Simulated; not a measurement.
Reactions of `[CH3][Al]([OH])[C](=N)Cl`.

Gas-phase electronic energies from the program, PBE0-D4/def2-TZVP geometries. CCSD(T)/CBS adds triple-zeta CCSD(T) − MP2 to the extrapolated MP2 energy (def2 sets, frozen cores). This one scheme is used for every species. DFT in def2-TZVPP. For Br, Ge, Se outer-core shells are correlated without core-valence functions, which leaves a few kJ/mol of doubt a bond. Scalar relativity is left out up to krypton. Each species was taken in one conformer, which may not be the lowest.

| reaction | CCSD(T)/CBS(def2) (kJ/mol) |
| --- | --- |
| `[CH3][Al]([OH])[C](=N)Cl` + `C[SiH2]F` → `C[SiH2][Al]([CH3])[OH]` + `N=C(F)Cl` | 225 |
| `[CH3][Al]([OH])[C](=N)Cl` + NH₃ → `[CH3][Al]([NH2])[OH]` + `N=CCl` | ? |
| `[CH3][Al]([OH])[C](=N)Cl` + `F[SiH2][SeH]` → `[CH3][Al]([OH])[SiH2]F` + `N=C(Cl)[SeH]` | 142 |
| `[CH3][Al]([OH])[C](=N)Cl` + `[SiH3]Br` → `[CH3][Al]([OH])[SiH3]` + `N=C(Cl)Br` | ? |
| `[CH3][Al]([OH])[C](=N)Cl` + CH₃OH → `[CH3][AlH][OH]` + `COC(=N)Cl` | 53 |
| `[CH3][Al]([OH])[C](=N)Cl` + `C[SiH3]` → `[CH3][Al]([CH3])[OH]` + `N=C([SiH3])Cl` | 21 |
| `[CH3][Al]([OH])[C](=N)Cl` + `[AlH3]` → `[CH3][Al]([OH])[AlH2]` + `N=CCl` | 29 |
| `[CH3][Al]([OH])[C](=N)Cl` + H₂ → `[CH3][AlH][OH]` + `N=CCl` | 12 |
| `[CH3][Al]([OH])[C](=N)Cl` + `O[SiH2][GeH3]` → `[CH3][Al]([OH])[SiH2]O` + `N=[C](Cl)[GeH3]` | 64 |
| `[CH3][Al]([OH])[C](=N)Cl` + CH₃SH → `[CH3][Al]([OH])[SH]` + `CC(=N)Cl` | ? |

Problem. Fill in the missing values. (An estimate is asked.)

Solution. The program gave: `[CH3][Al]([OH])[C](=N)Cl` + NH₃ → `[CH3][Al]([NH2])[OH]` + `N=CCl`: -61.7 kJ/mol; `[CH3][Al]([OH])[C](=N)Cl` + `[SiH3]Br` → `[CH3][Al]([OH])[SiH3]` + `N=C(Cl)Br`: +169.0 kJ/mol; `[CH3][Al]([OH])[C](=N)Cl` + CH₃SH → `[CH3][Al]([OH])[SH]` + `CC(=N)Cl`: -141.9 kJ/mol.

Largest T1 diagnostic: 0.013, for `N=C([SiH3])Cl`.

Wall times of runs on species here (2 to 14 atoms): PBE0-D4/def2-TZVPP single point (28 runs), 0.05 to 8.6 s each; PBE0-D4/def2-TZVP vibrational analysis (27 runs), 0.15 s to 4.7 min each. They ran on 2 to 4 threads of various AMD EPYC, Arm Neoverse and Intel Xeon processors (where recorded). Some hosts were shared, so the times are rough. The program was a development build.
